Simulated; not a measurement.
All-electron atom: Sg III in [Rn] 5f14 6d2 7s1 7p1 (not the ground configuration). Calculated with a radial shooting solver on a logarithmic mesh with Libxc functionals: scalar-relativistic Kohn-Sham, PBE, spin-polarised, spherical densities, finite nucleus; open shells are filled with parallel spins first (spin-orbit coupling, left out, can overturn this in heavy ions); Fermi nuclear charge, rms radius 5.97 fm (estimated from 0.836 A^(1/3) + 0.57 fm).

X-ray form factor f0, the Fourier transform of the density (f0(0) = 104):

sin(theta)/lambda (1/angstrom),f0 (electrons)
0.05,102.800
0.1,99.641
0.15,95.399
0.2,90.743
0.25,85.996
0.3,81.310
0.4,72.503
0.5,64.849
0.6,58.456
0.8,48.734
1,41.773
1.25,35.376
1.5,30.388
2,22.536

Time and hardware: the calculation behind this took 0.49 s of wall time on one thread (processor not recorded).
